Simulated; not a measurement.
## Four-centre ligand exchange

Start structure (CH8GeO, closed shell), relaxed at PBE0-D4/def2-TZVP:

```xyz
11
angstrom
Ge -0.3411 -0.8391 -0.7437
H 0.8193 -0.2849 -1.5958
H -0.7078 -2.2293 -1.2970
H -1.5584 0.0862 -0.9476
C 0.1587 -0.9303 1.1361
H 0.9567 2.1737 -0.7210
O 0.4014 2.4223 0.0222
H -0.6679 -1.3256 1.7275
H 1.0240 -1.5810 1.2673
H 0.4055 0.0721 1.4861
H -0.4904 2.4357 -0.3340
```

The step: CH₆Ge ([CH3][GeH3]) + H₂O → CH₆GeO ([CH3][GeH2][OH]) + H₂; bonds formed: Ge1–O7, H2–H6; bonds broken: Ge1–H2, H6–O7. Computed with an electronic-structure code (basis: def2-TZVPP and def2-QZVPP); correlated methods freeze the cores. Filled d shells of the heavier atoms are correlated. The def2 sets are not built for correlating such inner shells, so the correlated values are less sure here. Extrapolation: Hartree–Fock as exp(−7.88 √X), correlation as X^−2.97. Energies below are by CCSD(T) at an estimated basis limit (MP2 extrapolated from triple and quadruple zeta, plus CCSD(T) − MP2 in triple zeta).

Task: What are the electronic barrier and the energy of the step, from the start structure to the end structure? (Judge from chemistry; the value comes from the calculation.)

Result: The calculation gives: Barrier 209.3 kJ/mol; step energy -2.1 kJ/mol (downhill); reverse barrier, their difference, 211.4 kJ/mol. Barrier and step energy count from the start structure, the reverse barrier from the end structure.

The saddle point: One imaginary mode of 1264i cm⁻¹.
| pair | start (Å) | saddle (Å) | end (Å) |
| --- | --- | --- | --- |
| Ge1–O7 | 3.43 | 2.04 | 1.79 |
| H2–H6 | 2.61 | 1.10 | 0.75 |
| Ge1–H2 | 1.54 | 1.92 | 4.32 |
| H6–O7 | 0.96 | 1.15 | 2.53 |

Zero-point energy (harmonic, PBE0-D4): ZPE is 216.8 kJ/mol at the start and 208.5 kJ/mol at the saddle, so the barrier goes from 209.3 to 201.0 kJ/mol.

The T1 diagnostic stays at or below 0.013.

Labels in which every atom is bracketed show which atoms are joined, not bond orders.

For scale, one of the runs: CCSD(T)/def2-TZVPP, 222 basis functions, launched by `dft run in.yaml --threads 4 --pin off --events-out ev --progress --plain --max-ram 9574MiB`. Hardware: 4 CPU threads of an Arm Neoverse V2, shared host. Wall time 74 s; peak host memory 3.6 GiB.
